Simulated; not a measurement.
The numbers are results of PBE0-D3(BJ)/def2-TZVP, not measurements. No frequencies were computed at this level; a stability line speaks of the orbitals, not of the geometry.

Input:
```yaml
crystal:
  periodic: [false, false, false]
  atoms:
    - { symbol: O, position_ang: [-1.89926, -0.435966, 0.170587] }
    - { symbol: C, position_ang: [-0.770154, -0.015597, -0.016112] }
    - { symbol: Si, position_ang: [0.844481, -0.844593, 0.47865] }
    - { symbol: Cl, position_ang: [2.408589, 0.352352, -0.11181] }
    - { symbol: H, position_ang: [-0.583656, 0.943803, -0.521315] }
basis:
  gaussian: { orbitals: def2-tzvp }
hamiltonian:
  xc: pbe0
  dispersion: d3bj
relax:
  max_steps: 150
magnetization:
  spin_polarized: true
  initial_magnetization: 2
```

Output:

```
Functional definition: PBE0
911 factors; their error is unknown
mean field evaluation 1: about -23481.4360 eV, gradient 4.0e1 eV
mean field evaluation 2: about -23368.3915 eV, gradient 1.3e2 eV
mean field evaluation 4: about -23488.6732 eV, gradient 1.8e1 eV
mean field evaluation 8: about -23489.8519 eV, gradient 2.0e-1 eV
mean field evaluation 16: about -23489.9296 eV, gradient 5.9e-3 eV
mean field -23489.92955375 eV, -863.2389890542 hartree, gradient 2.6e-5 eV, S^2 2.009263; 2 other end points of the search recorded, 0 dependent functions left out
reference -23489.92958085 eV, -863.2389900500 hartree; 24, 22 occupied and 118, 120 virtual orbitals, 911 factors
relax step   1: F+E_penalty+E_count = -23490.03776759 eV  Δ(F+E_penalty+E_count) = +0.000e0 eV  max|allowed force component| = 1.698e0 eV/Å  Δτ_max = 0.0000 Å  (56 SCF iters, accepted)
these checks for a lower state are left out or cut short: starts, cluster_reference, orbital_swaps, neighbouring_geometries, increment
911 factors; their error is unknown
mean field evaluation 32: about -23489.8619 eV, gradient 1.5e0 eV
mean field -23489.95170368 eV, -863.2398030491 hartree, gradient 2.1e-5 eV, S^2 2.008892; 0 other end points of the search recorded, 0 dependent functions left out
reference -23489.95173086 eV, -863.2398040478 hartree; 24, 22 occupied and 118, 120 virtual orbitals, 911 factors
relax step   2: F+E_penalty+E_count = -23490.06006607 eV  Δ(F+E_penalty+E_count) = -2.230e-2 eV  max|allowed force component| = 8.918e-1 eV/Å  Δτ_max = 0.0212 Å  (43 SCF iters, accepted)
these checks for a lower state are left out or cut short: starts, cluster_reference, orbital_swaps, neighbouring_geometries, increment
911 factors; their error is unknown
mean field -23489.95868727 eV, -863.2400596912 hartree, gradient 4.1e-5 eV, S^2 2.008811; 0 other end points of the search recorded, 0 dependent functions left out
reference -23489.95871441 eV, -863.2400606888 hartree; 24, 22 occupied and 118, 120 virtual orbitals, 911 factors
relax step   3: F+E_penalty+E_count = -23490.06728134 eV  Δ(F+E_penalty+E_count) = -7.215e-3 eV  max|allowed force component| = 3.445e-1 eV/Å  Δτ_max = 0.0462 Å  (43 SCF iters, accepted)
these checks for a lower state are left out or cut short: starts, cluster_reference, orbital_swaps, neighbouring_geometries, increment
911 factors; their error is unknown
mean field -23489.96513650 eV, -863.2402966962 hartree, gradient 1.6e-5 eV, S^2 2.008743; 0 other end points of the search recorded, 0 dependent functions left out
reference -23489.96516369 eV, -863.2402976952 hartree; 24, 22 occupied and 118, 120 virtual orbitals, 911 factors
relax step   4: F+E_penalty+E_count = -23490.07373875 eV  Δ(F+E_penalty+E_count) = -6.457e-3 eV  max|allowed force component| = 3.568e-2 eV/Å  Δτ_max = 0.0264 Å  (43 SCF iters, accepted)
these checks for a lower state are left out or cut short: starts, cluster_reference, orbital_swaps, neighbouring_geometries, increment
911 factors; their error is unknown
mean field -23489.96521583 eV, -863.2402996116 hartree, gradient 1.8e-5 eV, S^2 2.008755; 0 other end points of the search recorded, 0 dependent functions left out
reference -23489.96524301 eV, -863.2403006105 hartree; 24, 22 occupied and 118, 120 virtual orbitals, 911 factors
relax step   5: F+E_penalty+E_count = -23490.07383576 eV  Δ(F+E_penalty+E_count) = -9.702e-5 eV  max|allowed force component| = 2.543e-2 eV/Å  Δτ_max = 0.0024 Å  (35 SCF iters, accepted)
these checks for a lower state are left out or cut short: starts, cluster_reference, orbital_swaps, neighbouring_geometries, increment
911 factors; their error is unknown
mean field evaluation 64: about -23489.9653 eV, gradient 2.6e-5 eV
mean field -23489.96528472 eV, -863.2403021432 hartree, gradient 2.6e-5 eV, S^2 2.008788; 0 other end points of the search recorded, 0 dependent functions left out
reference -23489.96531188 eV, -863.2403031414 hartree; 24, 22 occupied and 118, 120 virtual orbitals, 911 factors
relax step   6: F+E_penalty+E_count = -23490.07398285 eV  Δ(F+E_penalty+E_count) = -1.471e-4 eV  max|allowed force component| = 9.569e-3 eV/Å  Δτ_max = 0.0087 Å  (46 SCF iters, accepted)
911 factors; their error is unknown
mean field evaluation 96: about -23489.7097 eV, gradient 1.9e0 eV
mean field -23489.96528472 eV, -863.2403021432 hartree, gradient 3.7e-5 eV, S^2 2.008788; 3 other end points of the search recorded, 0 dependent functions left out
reference -23489.96531188 eV, -863.2403031414 hartree; 24, 22 occupied and 118, 120 virtual orbitals, 911 factors
Total energy: -23490.07401001 eV, -863.2442977237 hartree
Atom 0 at    -1.915833    -0.399610     0.153139 Å, force     0.002957    -0.006680     0.002332 eV/Å
Atom 1 at    -0.788885    -0.034531    -0.006752 Å, force    -0.001825     0.009416    -0.003004 eV/Å
Atom 2 at     0.862069    -0.886286     0.499241 Å, force     0.002446     0.002716    -0.001365 eV/Å
Atom 3 at     2.357140     0.398581    -0.137429 Å, force    -0.009569    -0.004212     0.001490 eV/Å
Atom 4 at    -0.514492     0.921845    -0.508199 Å, force     0.005991    -0.001240     0.000546 eV/Å
Dipole moment:     0.162053     0.047285    -0.020415 e Å
```

Cost: about 40 core-seconds (a rough figure).
